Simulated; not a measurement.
Reactions of BH3OS, SMILES `OBS`.

Program: an electronic-structure code. Geometries: PBE0-D4/def2-TZVP. ΔE: electronic, gas phase. CCSD(T)/CBS is the MP2 limit (def2-TZVPP, def2-QZVPP) plus CCSD(T) − MP2 in def2-TZVPP, frozen cores. This one scheme is used for every species, atoms too. DFT in def2-TZVPP. No spin–orbit coupling; open shells (•) take unrestricted orbitals. Spin–orbit coupling would lower the free atoms: a little for Cl, F. def2 core potentials past Kr. For Sb outer-core shells are correlated without core-valence functions, so the limit isn't a true one: a few kJ/mol of doubt a bond, and 10 to 20 or more in all where bonds break to atoms. Each species was taken in one conformer, which may not be the lowest.

```csv
reaction,ωB97X-V (kJ/mol),HF/CBS(def2) (kJ/mol),CCSD/CBS(def2) (kJ/mol),B2PLYP (kJ/mol),CCSD(T)/CBS(def2) (kJ/mol)
`OBS` + `CCO` → `CCOBS` + H₂O,-7,-5,-11,-7,-12
`OBS` + CH₃OH → `COBS` + H₂O,-6,-3,-9,-6,-10
`OBS` + `[BH2][AlH2]` → `[BH2][AlH][BH]O` + H₂S,110,115,109,113,109
`OBS` + `C[SiH3]` → `[SiH3]CBS` + H₂O,107,123,101,112,99
`OBS` + `F[SiH]([SiH3])Cl` → `OB[Si](F)([SiH3])Cl` + H₂S,92,100,93,97,93
`OBS` + Cl• → `O[B]S`• + HCl,16,44,16,15,11
`OBS` + `N[SiH3]` → `OBN[SiH3]` + H₂S,-46,-54,-49,-46,-48
`OBS` + `[SbH3]` → `O[BH][SbH2]` + H₂S,74,78,68,75,68
`OBS` + `[CH3]`• → `O[B]S`• + CH₄,-11,9,-7,-12,-10
`OBS` + F• → `O[B]S`• + H–F,-117,-39,-128,-126,-134
```

Largest T1 diagnostic: 0.016, for `O[B]S`•.

Wall-clock times of runs on species here (2 to 12 atoms): PBE0-D4/def2-TZVPP single point (22 runs), 0.15 to 4.9 s each; MP2/def2-QZVPP single point (10 runs), 4.2 to 34 s each. They ran on 2 to 4 threads of various AMD EPYC, Arm Neoverse and Intel Xeon processors (where recorded). Some hosts were shared, so the times are rough. The program was a development build.
